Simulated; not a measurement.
Species: Tm I. Configuration: [Xe] 4f13 6s1.5 5d0.5 (fractional occupations, a model configuration).

Calculated with a radial shooting solver on a logarithmic mesh with Libxc functionals: scalar-relativistic Kohn-Sham, PBE, spin-polarised, spherical densities, finite nucleus; open shells are filled with parallel spins first (spin-orbit coupling, left out, can overturn this in heavy ions); Fermi nuclear charge, rms radius 5.2256 fm.

Energy parts (hartree):
total: -13565.9616
kinetic: 14741.9768
electron-nucleus: -33341.4187
Hartree: 5318.6211
exchange-correlation: -285.1408

Orbitals (lengths in bohr, moments of r in powers of bohr):
orbital  occ.  eigenvalue (hartree)   <1/r>
1s up       1             -2178.321   79.07
1s down     1             -2178.321   79.07
2s up       1             -367.5241   18.42
2s down     1             -367.5234   18.42
2p up       3             -324.5427   16.97
2p down     3             -324.5422   16.97
3s up       1             -82.59952   6.800
3s down     1             -82.58351   6.801
3p up       3             -69.57969   6.342
3p down     3             -69.56368   6.343
3d up       5             -53.49280   6.009
3d down     5             -53.48050   6.010
4s up       1             -16.27658   2.873
4s down     1             -16.24338   2.872
4p up       3             -11.99737   2.625
4p down     3             -11.96473   2.624
4d up       5              -6.31170   2.319
4d down     5              -6.27955   2.318
5s up       1              -1.95777   1.077
5s down     1              -1.93871   1.076
5p up       3              -0.98563  0.8849
5p down     3              -0.96867  0.8840
6s up       1              -0.14956  0.3143
6s down   0.5              -0.12897  0.3120
4f up       7              -0.11707   1.688
4f down     6              -0.08774   1.682
5d up     0.5              -0.03387  0.3672

The highest occupied level is 5d up at -0.922 eV. Summed over all electrons, <r^2> = 75.43 bohr^2, which gives a Langevin (diamagnetic) susceptibility term of -59.7 x 10^-6 cm^3/mol. The density falls to 0.001 e/bohr^3 at r = 5.01 bohr. The spin density at the nucleus is 16.16 e/bohr^3 (1s 0.06, 2s -0.25, 3s -3.40, 4s 0.95, 5s 1.94, 6s 16.86).

Empty levels of this run are not shown, since the potential may be unsettled where no density lies.

Run time: the calculation behind this needed 0.95 s (wall time) on one thread (processor not recorded).
